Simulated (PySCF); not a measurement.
Series diradicals and antiaromatic rings, computed as singlets and as triplets. All species are isolated molecules in the gas phase. One relaxed conformer stands for each flexible species; it need not be the lowest. Strings in code marks are SMILES.

Method: B3LYP-D3(BJ)/def2-TZVP run with PySCF. B3LYP has the VWN-RPA correlation part, as in Gaussian. 

```json
[
 {"species": "multiplicity 3 (`C1=CC=C1` (triplet; the order of the spin states depends on the level))", "highest occupied spin orbital (eV)": "-5.16", "dipole moment (D)": "0.00"},
 {"species": "multiplicity 3 (`[CH2]S[CH2]` (excited triplet))", "highest occupied spin orbital (eV)": "-4.63", "dipole moment (D)": "–"},
 {"species": "multiplicity 1 (`B1C=CC=C1` (lower singlet))", "highest occupied spin orbital (eV)": "–", "dipole moment (D)": "1.00"},
 {"species": "multiplicity 3 (`[c]1cc[c]cc1` (triplet; the order of the spin states depends on the level))", "highest occupied spin orbital (eV)": "-6.43", "dipole moment (D)": "?"}
]
```

Task: Complete the blanks.

Result: 
- multiplicity 3 (`[c]1cc[c]cc1` (triplet; the order of the spin states depends on the level)), dipole moment (D): 0.00
